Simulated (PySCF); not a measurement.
C3H7ClSi, SMILES C[SiH2]/C=C/Cl.

Coordinates come from a r2SCAN-D4/def2-SVP optimisation. The structure was generated by enumeration; whether it is a known compound was not checked. Other conformers were not sampled.

Two levels are set side by side: TDDFT-PBE/def2-SVPD (PySCF) and TDDFT-M06-2X/def2-SVPD (PySCF). Vertical, same geometry. The lowest singlet is HOMO→LUMO 85 % with PBE and HOMO→LUMO 95 % with the other functional; states are paired by order. Differences are taken from unrounded values.

```csv
quantity,TDDFT-M06-2X
lowest singlet excitation (eV),6.42
lowest triplet excitation (TDA) (eV),4.31
first bright state (f over 0.05) (eV),6.42
its oscillator strength,0.43
```

**Question.** What does TDDFT-PBE give, and how far is it from TDDFT-M06-2X? (An estimate is asked for; the answer gives what the named calculation found.)

**Answer.** 
```
quantity                               TDDFT-PBE  TDDFT-PBE minus TDDFT-M06-2X
-------------------------------------  ---------  ----------------------------
lowest singlet excitation (eV)              5.76                         -0.66
lowest triplet excitation (TDA) (eV)        3.97                         -0.34
first bright state (f over 0.05) (eV)       5.76                         -0.66
its oscillator strength                     0.33                         -0.10
```

A lower first singlet is the usual sign of a functional without exact exchange. Differences between two approximate levels are no errors against the true value.

Rough cost on one machine, each run with all the roots and properties that it gave: TDDFT-M06-2X against TDDFT-PBE about 10 times.
